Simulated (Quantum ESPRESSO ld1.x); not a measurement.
Results of a calculation; reference values are marked as such.
Task: The radium ion Ra35+, 53 electrons, occupied as [Kr] 4d10 4f7. Code: ld1.x of Quantum ESPRESSO 7.5. Model: Dirac Kohn-Sham, revPBE, spin-unpolarised, spherical densities, point nucleus; open shells are shared between the two j in proportion to 2j + 1.

Spin-orbit splittings of the eigenvalues, e(l+1/2) - e(l-1/2), with zeta = 2 splitting/(2l+1) and mean radii in bohr:

| shell | occ. | splitting (eV) | zeta (eV) | <r> j=l-1/2 | <r> j=l+1/2 |
|---|---|---|---|---|---|
| 2p | 6 | ? | ? | 0.04920 | 0.05889 |
| 3p | 6 | 705.8 | 470.5 | 0.1475 | 0.1648 |
| 3d | 10 | 146.5 | 58.59 | 0.1425 | 0.1476 |
| 4p | 6 | 198.0 | 132.0 | 0.3298 | 0.3600 |
| 4d | 10 | 38.92 | 15.57 | 0.3525 | 0.3611 |
| 4f | 7 | 10.85 | 3.099 | 0.3380 | 0.3418 |

Estimate the 2p splitting.

Result: 3078 eV (zeta = 2052 eV).

The run behind this took 0.93 s (wall time) on one thread (processor not recorded).
